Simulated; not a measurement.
Reactions of `[AlH2][CH]1N[SiH2]1`.

Calculated with an electronic-structure code (gas phase, PBE0-D4/def2-TZVP geometries, no zero-point term in ΔE). CBS: MP2 limit from def2 TZ/QZ plus the TZ coupled-cluster correction, frozen cores. This one scheme is used for every species, atoms too. No spin–orbit coupling; open shells (•) take unrestricted orbitals. Spin–orbit coupling would lower the free atoms: a little for Al, C, Si. Each species was taken in one conformer, which may not be the lowest.

Question: Order these by ΔE at CCSD(T)/CBS, lowest first. (An estimate is asked.)
A. `[AlH2][CH]1N[SiH2]1` + `FBOC[SiH3]` → `[AlH2][O]C[SiH3]` + `FBC1N[SiH2]1`
B. `[AlH2][CH]1N[SiH2]1` → Al• + C• + 6 H• + N• + Si•
C. `[AlH2][CH]1N[SiH2]1` + `[SiH3]S` → `[AlH2][S][SiH3]` + `C1N[SiH2]1`
D. `[AlH2][CH]1N[SiH2]1` → `[AlH2]/[N]=C\[SiH3]`
E. `[AlH2][CH]1N[SiH2]1` + `BC1CC1` → `B[C]1([AlH2])CC1` + `C1N[SiH2]1`
F. `[AlH2][CH]1N[SiH2]1` → `C[SiH]1[NH][AlH]1`

Answer: F (-44.8 kcal/mol), C (-27.6 kcal/mol), D (-17.6 kcal/mol), A (-1.8 kcal/mol), E (+2.5 kcal/mol), B (+749.0 kcal/mol).

Largest T1 diagnostic: 0.018, for Al•.

Wall-clock times of runs on species here: PBE0-D4/def2-TZVP vibrational analysis (8 runs), 28 s to 3.6 min each. They ran on 2 threads of various Arm Neoverse and Intel Xeon processors (where recorded). Some shared hosts; development build.
